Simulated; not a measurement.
The multiplicity was assumed; other spin states weren't computed. The geometry has Oh symmetry (within 0.05 Å) and had no frequency check at the DFT level, so a distortion to lower symmetry isn't ruled out.

# (CF3SiO1.5)8 cube (charge 0, multiplicity 1)

All values below come from PBE0-D3(BJ)/def2-SVP // PBE-D3(BJ)/def2-SVP.

| Quantity | Result |
|---|---|
| HOMO | -10.46 eV |
| dipole moment | 0.00 D |
| LUMO | -1.31 eV |
| HOMO–LUMO gap | 9.15 eV |
| vertical ionisation energy (Delta-SCF) | 11.56 eV |
| total energy | -5913.1032 Ha |

Bonds (Å): Si1–O9 1.655, Si1–O10 1.655, Si1–O11 1.655, Si1–C21 1.916, Si2–O9 1.655, Si2–O12 1.655, Si2–O13 1.655, Si2–C25 1.916, Si3–O12 1.655, Si3–O14 1.655, Si3–O15 1.655, Si3–C29 1.916, Si4–O10 1.655, Si4–O14 1.655, Si4–O16 1.655, Si4–C33 1.916, Si5–O11 1.655, Si5–O17 1.655, Si5–O18 1.655, Si5–C37 1.916, Si6–O13 1.655, Si6–O17 1.655, Si6–O19 1.655, Si6–C41 1.916, Si7–O15 1.655, Si7–O19 1.655, Si7–O20 1.655, Si7–C45 1.916, Si8–O16 1.655, Si8–O18 1.655, Si8–O20 1.655, Si8–C49 1.916, C21–F22 1.354, C21–F23 1.354, C21–F24 1.354, C25–F26 1.354, C25–F27 1.354, C25–F28 1.354, C29–F30 1.354, C29–F31 1.354, C29–F32 1.354, C33–F34 1.354, C33–F35 1.354, C33–F36 1.354, C37–F38 1.354, C37–F39 1.354, C37–F40 1.354, C41–F42 1.354, C41–F43 1.354, C41–F44 1.354, C45–F46 1.354, C45–F47 1.354, C45–F48 1.354, C49–F50 1.354, C49–F51 1.354, C49–F52 1.354. Angles (°): O9–Si1–O10 110.2, O9–Si1–O11 110.2, O9–Si1–C21 108.8, O10–Si1–O11 110.2, O10–Si1–C21 108.8, O11–Si1–C21 108.8, O9–Si2–O12 110.2, O9–Si2–O13 110.2, O9–Si2–C25 108.8, O12–Si2–O13 110.2, O12–Si2–C25 108.8, O13–Si2–C25 108.8, O12–Si3–O14 110.2, O12–Si3–O15 110.2, O12–Si3–C29 108.8, O14–Si3–O15 110.2, O14–Si3–C29 108.8, O15–Si3–C29 108.8, O10–Si4–O14 110.2, O10–Si4–O16 110.2, O10–Si4–C33 108.8, O14–Si4–O16 110.2, O14–Si4–C33 108.8, O16–Si4–C33 108.8, O11–Si5–O17 110.2, O11–Si5–O18 110.2, O11–Si5–C37 108.8, O17–Si5–O18 110.2, O17–Si5–C37 108.8, O18–Si5–C37 108.8, O13–Si6–O17 110.2, O13–Si6–O19 110.2, O13–Si6–C41 108.8, O17–Si6–O19 110.2, O17–Si6–C41 108.8, O19–Si6–C41 108.8, O15–Si7–O19 110.2, O15–Si7–O20 110.2, O15–Si7–C45 108.8, O19–Si7–O20 110.2, O19–Si7–C45 108.8, O20–Si7–C45 108.8, O16–Si8–O18 110.2, O16–Si8–O20 110.2, O16–Si8–C49 108.8, O18–Si8–O20 110.2, O18–Si8–C49 108.8, O20–Si8–C49 108.8, Si1–O9–Si2 146.8, Si1–O10–Si4 147.2, Si1–O11–Si5 147.0, Si2–O12–Si3 147.1, Si2–O13–Si6 147.1, Si3–O14–Si4 146.9, Si3–O15–Si7 147.0, Si4–O16–Si8 146.9, Si5–O17–Si6 146.8, Si5–O18–Si8 147.2, Si6–O19–Si7 147.1, Si7–O20–Si8 146.9, Si1–C21–F22 110.9, Si1–C21–F23 110.9, Si1–C21–F24 110.9, F22–C21–F23 108.0, F22–C21–F24 108.0, F23–C21–F24 108.0, Si2–C25–F26 110.9, Si2–C25–F27 110.9, Si2–C25–F28 110.9, F26–C25–F27 108.0, F26–C25–F28 108.0, F27–C25–F28 108.0, Si3–C29–F30 110.9, Si3–C29–F31 110.9, Si3–C29–F32 110.9, F30–C29–F31 108.0, F30–C29–F32 108.0, F31–C29–F32 108.0, Si4–C33–F34 110.9, Si4–C33–F35 110.9, Si4–C33–F36 110.9, F34–C33–F35 108.0, F34–C33–F36 108.0, F35–C33–F36 108.0, Si5–C37–F38 110.9, Si5–C37–F39 110.9, Si5–C37–F40 110.9, F38–C37–F39 108.0, F38–C37–F40 108.0, F39–C37–F40 108.0, Si6–C41–F42 110.9, Si6–C41–F43 110.9, Si6–C41–F44 110.9, F42–C41–F43 108.0, F42–C41–F44 108.0, F43–C41–F44 108.0, Si7–C45–F46 110.9, Si7–C45–F47 110.9, Si7–C45–F48 110.9, F46–C45–F47 108.0, F46–C45–F48 108.0, F47–C45–F48 108.0, Si8–C49–F50 110.9, Si8–C49–F51 110.9, Si8–C49–F52 110.9, F50–C49–F51 108.0, F50–C49–F52 108.0, F51–C49–F52 108.0.
